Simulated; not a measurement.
Cost and result up the ladder for MoCp2(C2H4) (C12H14Mo) (27 atoms). Charge 0, multiplicity 1. Geometry: PBE-D4/def2-SVP.

```xyz
27

Mo    0.006   -0.039    0.006
C    -0.934   -1.813    1.023
C    -1.930   -1.240    0.141
C    -2.230    0.054    0.669
C    -1.425    0.285    1.834
C    -0.602   -0.857    2.058
H    -0.548   -2.835    0.957
H    -2.441   -1.739   -0.690
H    -2.957    0.756    0.247
H    -1.434    1.190    2.451
H     0.077   -1.012    2.905
C     2.166    0.431   -0.742
C     1.377    0.091   -1.892
C     0.887   -1.238   -1.736
C     1.414   -1.726   -0.478
C     2.190   -0.680    0.155
H     2.669    1.390   -0.576
H     1.176    0.745   -2.747
H     0.308   -1.807   -2.472
H     1.303   -2.746   -0.099
H     2.779   -0.760    1.076
C    -0.667    1.909   -0.911
C     0.107    2.197    0.278
H    -0.234    2.137   -1.897
H    -1.754    2.085   -0.901
H    -0.412    2.580    1.171
H     1.107    2.644    0.173
```

The program on 2 threads of AMD EPYC 7R13 on a shared host and a share (18 GiB) of an NVIDIA H100 80GB HBM3. Times are rough, and most runs start from the orbitals of an earlier one. ωB97M-V/def2-TZVP serves as the yardstick here, not as an exact answer. Differences are given only for rows in sets of like size (and for xTB, whose basis is part of the method), since another set adds its own error. Binding counts from free atoms at the same level (Mo septet, C triplet, H doublet; other spins of the atoms weren't run), without zero-point energy or a counterpoise term.

In the def2 sets Mo takes a core potential; there is no spin–orbit coupling. Correlated methods freeze 12 core orbitals; core or outer-core shells of Mo are correlated, in sets that lack core-valence functions. The rows differ in basis, and correlated rows in double-zeta sets carry the largest basis error. Single mean-field runs in def2-TZVP are fitted with def2-universal-jkfit.

Correlated methods converge slowly with the basis, most of all in double-zeta sets.

```tsv
level	functions	binding energy per atom (eV)	difference from ωB97M-V/def2-TZVP (eV)	remarks
PBE-D4/def2-TZVP (with forces)	496	4.92	0.17	–
MP2/def2-TZVP	496	4.78	0.04	test for broken spin undecided
PBE-D4/def2-SVP	269	4.98	–	–
PBE0-D4/def2-SVP	269	4.87	–	–
ωB97M-V/def2-TZVP	496	4.75	0.00	–
r2SCAN-D4/def2-TZVP	496	4.76	0.01	–
PBE0-D4/def2-TZVP (with forces)	496	4.81	0.06	–
CCSD(T)/def2-SVP	269	4.59	–	–
```

(1) Estimate how long each takes.

Answers

(1) PBE-D4/def2-SVP 3 s; PBE0-D4/def2-SVP 3.3 s; MP2/def2-TZVP 3.5 s; r2SCAN-D4/def2-TZVP 3.6 s; PBE0-D4/def2-TZVP (with forces) 5.5 s; PBE-D4/def2-TZVP (with forces) 5.5 s; ωB97M-V/def2-TZVP 5.5 s; CCSD(T)/def2-SVP 17 s. On shared hardware such times vary by a factor of up to 3.
